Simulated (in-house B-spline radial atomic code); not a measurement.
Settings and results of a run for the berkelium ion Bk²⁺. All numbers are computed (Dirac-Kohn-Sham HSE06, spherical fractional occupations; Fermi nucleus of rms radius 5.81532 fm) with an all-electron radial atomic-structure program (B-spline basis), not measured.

Command:
```bash
python run_scf.py task.json out
```
Settings (nuclear radius in fm, mass in u):
```
Z                97
configuration    [Rn] 5f9
hamiltonian      dirac
method           hse06
spin_polarised   False
nucleus          fermi
rms_radius       5.81532
atomic_mass      247.07031
speed_of_light   137.035999084
```

Output (hartree, bohr):
```
 radial grid: 80 intervals, B-splines of order 8, outer radius 60 bohr

 iter        energy (Eh)    residual
    1      -32169.424149    2.05e+00
    2      -32182.104975    7.48e-01
    3      -32194.469173    1.65e-01
    4      -32195.227641    5.22e-02
    5      -32195.308859    3.33e-02
    6      -32195.327527    6.98e-03
    7      -32195.327578    4.74e-03
    8      -32195.328794    6.91e-04
    9      -32195.328817    1.88e-05
   10      -32195.328817    1.86e-06
   11      -32195.328817    8.46e-08

 total energy                    -32195.32882
 kinetic                           40585.9732
 electron-nucleus                 -84128.6967
 Hartree                           11872.6994
 exact exchange                     -126.5008
 exchange-correlation               -398.8040

 first-order corrections (not in the total)
   Gaunt                            51.1135
   retardation                      -5.3557
   frequency dependence             -1.2910
   self-energy                      42.8801
   Uehling                         -11.6434
   Wichmann-Kroll                    0.6561
   recoil                            0.0395

 orbital      occ     eigenvalue          <r>       <r^2>       <1/r>       r_max    small
 1s1/2      2.000     -4848.2581     0.012604 0.000224894     135.034     0.00736  1.44e-01
 2s1/2      2.000      -926.3959    0.0520216  0.00328121     34.5777     0.04471  3.44e-02
 2p1/2      2.000      -895.5953    0.0417828  0.00223099     34.5819     0.03139  3.46e-02
 2p3/2      4.000      -711.9535      0.05271   0.0033889     24.2331     0.04099  2.86e-02
 3s1/2      2.000      -238.9839     0.135743   0.0212597     12.5059      0.1265  1.19e-02
 3p1/2      2.000      -224.7345     0.127081   0.0189795     12.4222      0.1167  1.19e-02
 3p3/2      4.000      -181.7328     0.146634   0.0250249     9.68029      0.1356  1.01e-02
 3d3/2      4.000      -159.2642     0.126085   0.0186613     9.57843      0.1039  9.98e-03
 3d5/2      6.000      -150.8299     0.131768   0.0202542     9.05679      0.1088  9.55e-03
 4s1/2      2.000       -63.5489     0.293583   0.0974545     5.36354      0.2809  4.40e-03
 4p1/2      2.000       -56.9666     0.290952   0.0965031     5.25637      0.2763  4.30e-03
 4p3/2      4.000       -45.4242     0.328381    0.122511     4.32465      0.3121  3.63e-03
 4d3/2      4.000       -34.9776       0.3231    0.120259     4.14733      0.2992  3.42e-03
 4d5/2      6.000       -32.8921     0.334051    0.128314     3.96411      0.3093  3.26e-03
 5s1/2      2.000       -14.9417     0.603214    0.406848     2.40858      0.5762  1.47e-03
 5p1/2      2.000       -12.2576     0.623424    0.436528     2.29795      0.5895  1.38e-03
 5p3/2      4.000        -9.3660     0.702526    0.553982     1.94744      0.6615  1.13e-03
 4f5/2      6.000       -19.1322     0.318753    0.118352     3.71349        0.26  2.91e-03
 4f7/2      8.000       -18.5664     0.324041    0.122157      3.6447      0.2644  2.84e-03
 5d3/2      4.000        -5.4005     0.775076    0.682478     1.72666      0.7052  9.25e-04
 5d5/2      6.000        -4.9663     0.802815    0.732247     1.65467      0.7284  8.70e-04
 6s1/2      2.000        -2.6071      1.33719     2.00023     1.00291       1.218  3.54e-04
 6p1/2      2.000        -1.7989       1.4874     2.49007    0.890947       1.322  2.84e-04
 6p3/2      4.000        -1.3370      1.74343     3.42369    0.738268        1.53  2.04e-04
 5f5/2      3.857        -0.6842       1.2066     1.80329     1.11553      0.8898  4.28e-04
 5f7/2      5.143        -0.6300      1.25153     1.95366     1.07905      0.9086  4.04e-04
```

Time taken, with all properties: 11 s on 1 thread of Arm Neoverse V2 (shared host).

For the Dirac Hamiltonian the kinetic term is c α·p + (β - 1)c².

Caution: exact exchange at fractional occupations of open shells leaves self-interaction of up to several eV.
